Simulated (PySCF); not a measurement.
Zr(OEt)2Cl2, C₄H₁₀Cl₂O₂Zr (singlet state).
Bonds: Zr1–O2, Zr1–O10, Zr1–Cl18, Zr1–Cl19, O2–C3, C3–C4, O10–C11, C11–C12. Hydrogens: H5, H6 on C3; H7, H8, H9 on C4; H13, H14 on C11; H15, H16, H17 on C12.

Level of theory: PBE0-D3(BJ)/def2-SVP geometry optimisation, gas phase, def2 core potentials past Kr (PySCF 2.14.0).

Question: List the bond lengths and angles at this level.

Answer: 
| bond | length (Å) |
| --- | --- |
| Zr1–O2, Zr1–O10 | 1.892 |
| Zr1–Cl18, Zr1–Cl19 | 2.369 |
| O2–C3, O10–C11 | 1.395 |
| C3–C4, C11–C12 | 1.513 |
| C3–H5 and 3 like bonds | 1.105 |
| C4–H7 and 5 like bonds | 1.101 |

Bonds in one row agree within 0.01 Å and their mean is given. A selection of angles:
| angle | degrees |
| --- | --- |
| O2–Zr1–O10 | 110.9 |
| O2–Zr1–Cl18 | 108.0 |
| O2–Zr1–Cl19 | 108.7 |
| Cl18–Zr1–Cl19 | 113.7 |
| Zr1–O2–C3 | 173.0 |
| O2–C3–C4 | 111.6 |
| Zr1–O10–C11 | 176.6 |

Zr1 (zirconium bonded to 2 Cl and 2 O) is distorted tetrahedral (angles from 107.7° to 113.7°).

Point group: near Cs, missed by 0.16 Å at most; the miss may be what the optimiser left on a soft mode. Whether it is a minimum is left open (no frequencies).

Timing: the PBE0-D3(BJ)/def2-SVP geometry optimisation behind this (19 atoms in its input) took 10 min of wall time on one thread of Arm Neoverse V2, with a peak memory of 0.96 GiB. The host was shared, so the time is rough.
